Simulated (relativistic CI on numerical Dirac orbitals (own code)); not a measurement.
**Cm⁺: what numerical and physical settings do to a radial Dirac CI calculation**

Reference input:

```
atom Cm  Z=96  charge=1  electrons=95
nucleus A=247  rms_radius_fm=5.8153
hamiltonian dirac-coulomb  breit=on  qed=on  c_scale=1
orbitals kli  potential=per-configuration
slater_scale 1
correlation none
mixing on
grid step=0.0125 r_max=161.8
scf mixing=0.4 start=green max_iterations=150 tolerance=2e-08 node_fill=0.05
configurations
  [Rn] 5f7 7s2
end
```

Computed lowest total energy -31249.43381 Ha, first excitation 23605.3 cm⁻¹, 13 SCF steps. Runs with settings changed; * marks those that are bad on purpose:

```csv
Changed,Outcome,Lowest level,ΔE (Ha),First excitation (cm⁻¹),SCF steps,Message
QED terms off,converged,5f⁷ ⁸S°7/2,-31.2,23640.3,13,
"Breit term off, start potential thomas-fermi",converged,5f⁷ ⁸S°7/2,-44,23206.3,14,
nuclear radius 5815.3193 fm *,converged,5f⁷ ⁸S°7/2,17200,38737.7,12,
charge 2 *,refused,,,,0,"configuration [Rn] 5f7 7s2 has 95 electrons, the ion has 94"
```

With so few configurations and no correlation, terms lie too far apart (by 10 to 50 % near neutrality), their order can be wrong, and levels of other configurations are missing.
